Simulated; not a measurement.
Saddle point of CH$_{8}$FNSi, closed shell (CH₇NSi ([CH3][SiH2][NH2]) + HF → CH₅FSi ([CH3][SiH2][F]) + NH₃; bonds formed: Si1–F7, N2–H6; bonds broken: Si1–N2, H6–F7), PBE0-D4/def2-TZVP structure:

```json
{"atom": "Si1", "x (Å)": "-0.6786", "y (Å)": "0.1620", "z (Å)": "0.0125"}
{"atom": "N2", "x (Å)": "-0.0191", "y (Å)": "-1.5464", "z (Å)": "0.3729"}
{"atom": "H3", "x (Å)": "-1.5651", "y (Å)": "-0.2215", "z (Å)": "-1.1490"}
{"atom": "H4", "x (Å)": "-1.6511", "y (Å)": "0.5767", "z (Å)": "1.0434"}
{"atom": "C5", "x (Å)": "0.5320", "y (Å)": "1.3473", "z (Å)": "-0.7522"}
{"atom": "H6", "x (Å)": "0.5473", "y (Å)": "-1.0376", "z (Å)": "1.2283"}
{"atom": "F7", "x (Å)": "0.6691", "y (Å)": "0.1541", "z (Å)": "1.7174"}
{"atom": "H8", "x (Å)": "-0.7250", "y (Å)": "-2.2147", "z (Å)": "0.6567"}
{"atom": "H9", "x (Å)": "0.5481", "y (Å)": "-1.9525", "z (Å)": "-0.3612"}
{"atom": "H10", "x (Å)": "1.0442", "y (Å)": "1.9320", "z (Å)": "0.0093"}
{"atom": "H11", "x (Å)": "1.2854", "y (Å)": "0.7957", "z (Å)": "-1.3238"}
{"atom": "H12", "x (Å)": "0.0129", "y (Å)": "2.0048", "z (Å)": "-1.4541"}
```

Energies are electronic, without zero-point energy. Barriers and step energies count from the start structure reached by relaxing down the imaginary mode; all methods use the PBE0-D4 structures, on which another method's saddle can fall below an end. Computed with an electronic-structure code (basis: def2-TZVPP, with def2-QZVPP for the basis limit); correlated methods freeze the cores. B3LYP uses VWN-RPA correlation. Extrapolation: Hartree–Fock as exp(−7.88 √X), correlation as X^−2.97.

```
      method  barrier (kJ/mol)  step energy (kJ/mol)
       SPW92              42.2                 -31.3
      PBE-D4              61.0                 -46.1
     BLYP-D4              69.3                 -55.6
   r2SCAN-D4                 ?                 -56.5
      B97M-V              72.4                 -68.6
     PBE0-D4              71.1                 -49.3
    B3LYP-D4              75.8                 -57.8
  r2SCAN0-D4              73.1                 -56.5
    BHLYP-D4              84.9                 -63.9
CAM-B3LYP-D4              73.4                 -58.9
     wB97X-V              72.4                 -59.1
     wB97M-V                 ?                 -59.9
      B2PLYP              77.4                 -60.4
    PBE-QIDH              76.5                 -53.2
  RPA on PBE              78.1                 -62.2
          HF                 ?                 -82.1
         MP2              78.2                 -55.5
        CCSD              85.7                 -62.2
     CCSD(T)              80.2                 -58.7
```

Q: Fill in the withheld barriers. (To be estimated.)

A: The calculation gives: wB97M-V 69.9; HF 111.9; r2SCAN-D4 65.2 kJ/mol. Each is the energy of the saddle less that of the start structure, by the same method.

For comparison, the barrier by CCSD(T) at an estimated basis limit (MP2 extrapolated from triple and quadruple zeta, plus CCSD(T) − MP2 in triple zeta) is 78.4 kJ/mol.

No T1 diagnostic of these runs exceeds 0.012.

Steps of this kind, hydrogen fluoride cutting a network bond, underlie vapour etching and the fluorination step of atomic layer etching.

Labels in which every atom is bracketed show which atoms are joined, not bond orders.

For scale, one of the runs: CCSD(T)/def2-TZVPP, 247 basis functions, launched by `dft run in.yaml --threads 4 --pin off --events-out ev --progress --plain --max-ram 9574MiB`. Hardware: 4 CPU threads of an Arm Neoverse V1, shared host. Wall time 2.1 min; peak host memory 5.2 GiB.
